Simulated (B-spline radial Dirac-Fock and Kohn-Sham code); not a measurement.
The N4-O23O23 Auger spectrum of Fm⁺

System: the Fm⁺ ion, configuration 1s2 2s2 2p6 3s2 3p6 3d10 4s2 4p6 4d10 4f14 5s2 5p6 5d10 5f12 6s2 6p6 7s1.

The run's input, task.json:

```json
{"items": [{
  "Z": 100,
  "q": 1,
  "cfg": [[1, 0, 2], [2, 0, 2], [2, 1, 6], [3, 0, 2], [3, 1, 6], [3, 2, 10], [4, 0, 2], [4, 1, 6], [4, 2, 10], [4, 3, 14], [5, 0, 2], [5, 1, 6], [5, 2, 10], [5, 3, 12], [6, 0, 2], [6, 1, 6], [7, 0, 1]],
  "A": 257,
  "rrms": 5.8852,
  "do": ["binding", "quiet", "double"]
}]}
```

Command: `python xray_run.py task.json out`

Model: ΔSCF Dirac-Fock with Breit, self-energy and vacuum polarisation, finite nucleus, configuration average. Program: an atomic code on a B-spline grid. The two-hole levels come from diagonalising the Coulomb interaction among the jj configurations; intensities are independent-particle Coulomb rates. Kinetic energies are from the vacuum level. Electron correlation is not included. Open outer shells are spectators and are not coupled to the holes.

```
kinetic energy (eV)  J  leading jj holes (weight)  leading LS term (weight)  intensity (%)
              290.3  0                O2O2 (1.00)                ³P0 (0.64)           20.8
              387.4  2                O2O3 (1.00)                ¹D2 (0.69)           59.7
              390.6  1                O2O3 (1.00)                ³P1 (1.00)            1.7
              478.9  0                O3O3 (1.00)                ¹S0 (0.64)            1.5
              485.1  2                O3O3 (1.00)                ³P2 (0.69)           16.3
```

The strongest line, by its leading LS label ¹D2, lies at 387.4 eV. The mean weight of the leading component is 1.00 in jj and 0.73 in LS coupling, so jj labels describe these levels better.

Values without a named source are computed, but for edge energies of neutral atoms, which are taken from tables.
